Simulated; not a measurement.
Geometry optimisation, RHF/def2-SVP.

The input (input.yaml):

```yaml
crystal:
  periodic: [false, false, false]
  atoms:
    - { symbol: O, position_ang: [-0.8839, 1.519, 0.4282] }
    - { symbol: Sb, position_ang: [-0.4031, -0.1117, 1.4269] }
    - { symbol: "N", position_ang: [-0.36, -1.1806, -0.278] }
    - { symbol: C, position_ang: [0.9164, -0.7213, -0.7245] }
    - { symbol: O, position_ang: [1.3272, -0.182, 0.5074] }
    - { symbol: H, position_ang: [-1.905, 1.4765, 0.2596] }
    - { symbol: H, position_ang: [2.29449, -0.05696, 0.33764] }
basis:
  gaussian: { orbitals: def2-SVP }
hamiltonian:
  xc: hf
relax:
  f_tol: 0.02
  max_steps: 50
```

Launched with:

```bash
$ dft run input.yaml --threads 1 --pin off --max-ram 2048MiB --backend cpu --events-out ev --progress --plain --runs-dir out
```

**Question.** Where does it end, and by what steps?

**Answer.** The run converged. The force dipped under the threshold on the way, but the program's further checks kept it going. After 44 steps the energy has fallen by 5.542 eV; C4 moved furthest, 1.72 Å. The start is strongly strained (largest force component 8 eV/Å), so its close contacts needn't be bonds. Parted: Sb2–C4, C4–O5.

| step | energy less start (eV) | largest force component (eV/Å) | accepted |
| --- | --- | --- | --- |
| 0 | 0.0000 | 8.121 | yes |
| 2 | -1.8659 | 2.638 | yes |
| 4 | -2.3059 | 1.657 | yes |
| 6 | -3.7118 | 3.880 | yes |
| 8 | -4.7395 | 1.763 | yes |
| 10 | -5.1788 | 1.463 | yes |
| 12 | -5.3802 | 1.035 | yes |
| 14 | -5.4352 | 1.319 | yes |
| 16 | -5.4473 | 0.888 | yes |
| 18 | -5.4542 | 0.620 | yes |
| 20 | -5.4624 | 0.191 | yes |
| 22 | -5.4707 | 0.175 | yes |
| 24 | -5.4727 | 0.075 | yes |
| 26 | -5.4814 | 0.444 | yes |
| 28 | -5.5009 | 0.418 | yes |
| 30 | -5.4798 | 1.807 | no |
| 32 | -5.5274 | 0.222 | yes |
| 34 | -5.5335 | 0.112 | yes |
| 36 | -5.5369 | 0.197 | yes |
| 38 | -5.5413 | 0.012 | yes |
| 40 | -5.5416 | 0.015 | yes |
| 42 | -5.5417 | 0.018 | yes |
| 44 | -5.5417 | 0.012 | yes |

```xyz
7
Properties=species:S:1:pos:R:3
O -1.125 1.328 0.741
Sb -0.164 -0.200 1.444
N -0.171 -1.206 -0.363
C -0.218 -1.875 -1.312
O 1.655 0.427 1.229
H -0.964 1.614 -0.147
H 1.973 0.655 0.365
```

Whether the end is a true minimum wasn't checked by a vibrational analysis.

Time of the run: 5.4 min on 1 thread of AMD EPYC (Zen 3), on a shared host, peak memory 0.2 GiB.
